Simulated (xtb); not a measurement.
C5H6O2, SMILES C#CCC1OCO1. All values are semi-empirical tight-binding results from xtb (GFN2-xTB unless named), good for trends rather than for accurate numbers. Geometry optimised at GFN2-xTB. This is a generated structure with no PubChem entry under its InChIKey; it may be hypothetical. Other conformers were not sampled.

| Property | Value |
|---|---|
| point group as xtb finds it | Cs |
| orbital gap | 6.56 eV |
| dipole moment | 0.54 D |
| zero-point energy | 61.1 kcal/mol |
| G − E(el) at 298.15 K (modified RRHO) | 41.5 kcal/mol |
| static polarisability (D4 model) | 62.7 bohr³ |
| solvation energy, GFN2-xTB/ALPB(water) | -2.6 kcal/mol |
| solvation energy, GFN2-xTB/ALPB(methanol) | -6.3 kcal/mol |

Computed IR lines (harmonic; lines under 4 % of the strongest left out, lines within 3 cm⁻¹ merged):
ν (cm⁻¹): 166 (w), 642 (w), 701 (w), 915 (w), 1024 (w), 1034 (m), 1081 (w), 1111 (vs), 1161 (m), 1223 (w), 1264 (m), 1272 (m), 1333 (w), 2298 (w), 2824 (m), 2869 (m), 2908 (m), 2965 (w), 2971 (w) (against the strongest line: vs over 80 %, s over 45 %, m over 15 %, w over 4 %, vw less)
